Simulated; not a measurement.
Consider the β-hydride elimination: `CNB[SiH2]C` → `B[SiH2]C` + `C=N`.

Isolated molecules relaxed with PBE0-D4/def2-TZVP; ΔE leaves out vibrations. CCSD(T)/CBS is the MP2 limit (def2-TZVPP, def2-QZVPP) plus CCSD(T) − MP2 in def2-TZVPP, frozen cores. This one scheme is used for every species. DFT in def2-TZVPP. One conformer a species, not always the lowest.

| level | ΔE (kcal/mol) |
| --- | --- |
| BHLYP-D4 | 69.6 |
| SCS-MP2/def2-TZVPP | 66.9 |

Task: What does CCSD(T)/CBS give? (An estimate is asked.)

Result: Computed: +68.6 kcal/mol. The listed levels differ from it by 1.0, -1.7 kcal/mol.

Largest T1 diagnostic among the species: 0.013.

At CCSD(T), def2-SVP lies +1.4 kcal/mol from the extrapolated value and def2-TZVPP −1.1 kcal/mol. From PBE to PBE0 (25 % exact exchange), in def2-TZVPP and without D4, ΔE moves by +2.0 kcal/mol.

CCSD(T)/CBS has its own doubt, a few kJ/mol and more with outer-core shells, so smaller differences from it don't rank the levels.

Wall-clock times of runs on species here: PBE0-D4/def2-TZVP vibrational analysis (3 runs), 11 s to 2.9 min each. They ran on 2 to 4 threads of Arm Neoverse V2 or Intel Xeon Platinum 8581C (where recorded). Some shared hosts; development build.
